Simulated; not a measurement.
Reactions of CH₇ClSiSn, SMILES `[CH3][SnH]([SiH3])[Cl]`.

Computed with an electronic-structure code on PBE0-D4/def2-TZVP structures; ΔE is electronic, products minus reactants. CCSD(T)/CBS is the MP2 limit (def2-TZVPP, def2-QZVPP) plus CCSD(T) − MP2 in def2-TZVPP, frozen cores. This one scheme is used for every species, atoms too. DFT in def2-TZVPP. Open shells (•) are unrestricted, without spin–orbit coupling. Spin–orbit coupling would lower the free atoms: a little for C, Cl, Si; strongly for Sn. def2 core potentials past Kr. For Sn outer-core shells are correlated without core-valence functions, so the limit isn't a true one: a few kJ/mol of doubt a bond, and 10 to 20 or more in all where bonds break to atoms. One conformer a species, not always the lowest.

```tsv
reaction	HF/CBS(def2) (eV)	LDA (SPW92) (eV)	ωB97X-V (eV)
`[CH3][SnH]([SiH3])[Cl]` → C• + Cl• + 7 H• + Si• + Sn•	26.03	38.49	34.80
`[CH3][SnH]([SiH3])[Cl]` → `[CH3][SnH2][Cl]` + `[SiH2]`	2.48	3.09	2.84
`[CH3][SnH]([SiH3])[Cl]` → `[CH3][Sn][Cl]` + SiH₄	0.27	0.75	0.59
`[CH3][SnH]([SiH3])[Cl]` + `[NH2][AlH][Cl]` → `[SiH3][NH][AlH][Cl]` + `[CH3][SnH2][Cl]`	-0.38	-0.10	-0.22
```

Q: Give the CCSD(T)/CBS values in the same order. (Estimate.)

A: Computed: 34.76, 2.78, 0.54, -0.19 eV.

Largest T1 diagnostic: 0.014, for `[SiH2]`.

Wall times of runs on species here (3 to 11 atoms): PBE0-D4/def2-TZVPP single point (7 runs), 0.25 to 5.5 s each; PBE0-D4/def2-TZVP vibrational analysis (7 runs), 0.9 s to 3.2 min each. They ran on 2 to 4 threads of Arm Neoverse V1 or Arm Neoverse V2 (where recorded). Some hosts were shared, and the program was a development build.
